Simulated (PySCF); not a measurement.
Geometry:
| atom | x (Å) | y (Å) | z (Å) |
| --- | --- | --- | --- |
| Cu1 | -0.704 | -1.363 | 0.207 |
| O2 | 1.141 | -0.861 | -0.200 |
| C3 | 1.502 | 0.329 | -0.356 |
| C4 | 3.004 | 0.474 | -0.645 |
| F5 | 3.371 | -0.359 | -1.612 |
| F6 | 3.699 | 0.169 | 0.451 |
| F7 | 3.342 | 1.709 | -1.013 |
| C8 | 0.730 | 1.493 | -0.268 |
| C9 | -0.632 | 1.471 | 0.072 |
| C10 | -1.316 | 2.844 | 0.222 |
| F11 | -2.627 | 2.719 | 0.329 |
| F12 | -1.050 | 3.626 | -0.827 |
| F13 | -0.862 | 3.463 | 1.314 |
| O14 | -1.361 | 0.483 | 0.299 |
| H15 | 1.208 | 2.453 | -0.449 |
| C16 | -0.970 | -3.357 | 0.296 |
| C17 | -2.166 | -2.711 | 0.535 |
| H18 | -0.723 | -3.744 | -0.698 |
| H19 | -0.343 | -3.717 | 1.119 |
| H20 | -2.524 | -2.538 | 1.556 |
| H21 | -2.903 | -2.566 | -0.261 |

[PySCF: shieldings: GIAO B3LYP/pcSseg-1 (pcSseg-2 on Cu); PBE0-D3(BJ)/def2-SVP geometry; a single conformation; relativity neglected; no solvent; fast rotation and ring inversion assumed for equivalent nuclei]

Scale: 13C (σ = 179.24 ppm) and 1H (σ = 31.38 ppm) against TMS; 17O (σ = 334.04 ppm) vs H2O; 19F (σ = 171.94 ppm) against CFCl3 (reference shieldings calculated alike).

| atoms | nucleus | count | δ (ppm) |
| --- | --- | --- | --- |
| O2/O14 | 17O | 2 | ? |
| C16/C17 | 13C | 2 | 89.0 |
| C3/C9 | 13C | 2 | 185.5 |
| H18/H19/H20/H21 | 1H | 4 | 4.57 |
| F5/F6/F7/F11/F12/F13 | 19F | 6 | ? |
| H15 | 1H | 1 | 6.15 |
| C8 | 13C | 1 | 94.8 |
| C4/C10 | 13C | 2 | 125.3 |

Question: Complete the table.

Answer: 
- O2/O14: 347.5 ppm, oxygen bonded to C, Cu
- F5/F6/F7/F11/F12/F13: -91.4 ppm, fluorine bonded to C

Shifts are as computed, not scaled to solution data. Of 1313 compounds with measured shifts, 239 miss one by over three times the rms of a fit or turn the order of signals round; such compounds aren't used in these exercises. The averaged F atoms aren't alike in the static structure (σ from 252 to 275 ppm); the average presumes fast exchange among these sites. Unscaled 19F shifts against computed CFCl3 carry errors that often reach 10 to 50 ppm. Unscaled 17O shifts of doubly bonded oxygen tend to come out too high, by tens of ppm or more. Experimental scales use liquid or dissolved standards, which lie at an offset from isolated H2O (liquid H2O: subtract about 36 ppm).

Cost: the B3LYP/pcSseg-1 Cu:pcSseg-2 NMR shielding run behind this (21 atoms in its input) needed 74 s (wall time) on 2 threads of Intel Xeon 6975P-C, with a peak memory of 3.4 GiB. The host was shared with other jobs.
